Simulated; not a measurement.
The input (input.yaml):

```yaml
crystal:
  periodic: [false, false, false]
  atoms:
    - { symbol: Ga, position_ang: [0.0, 0.0, 0.0] }
    - { symbol: H, position_ang: [1.0752, 0.0, 1.406] }
    - { symbol: O, position_ang: [1.9596, 0.0, 0.3462] }
    - { symbol: H, position_ang: [2.2595, -0.9519, 0.1913] }
    - { symbol: Cl, position_ang: [-1.9398, 0.0, -1.12] }
basis:
  gaussian: { orbitals: def2-SVP }
hamiltonian:
  xc: b3lyp
  dispersion: d4
relax:
  f_tol: 0.15
  max_steps: 25
  restrain:
    - { distance: [1, 2], at: 1.01, k: 30.0 }
    - { distance: [0, 1], at: 2.77, k: 30.0 }
    - { distance: [0, 2], at: 2.99, k: 30.0 }
```

Run as:

```bash
$ dft run input.yaml --threads 1 --pin off --max-ram 2048MiB --backend cpu --events-out ev --progress --plain --runs-dir out
```

Hardware: 1 thread of AMD EPYC 7R43 64-Core Processor (Zen 3) (shared host).

Q: Roughly how long does this run take, and how much memory?

A: 82 s, with a peak of 0.16 GiB, for 25 ionic steps.
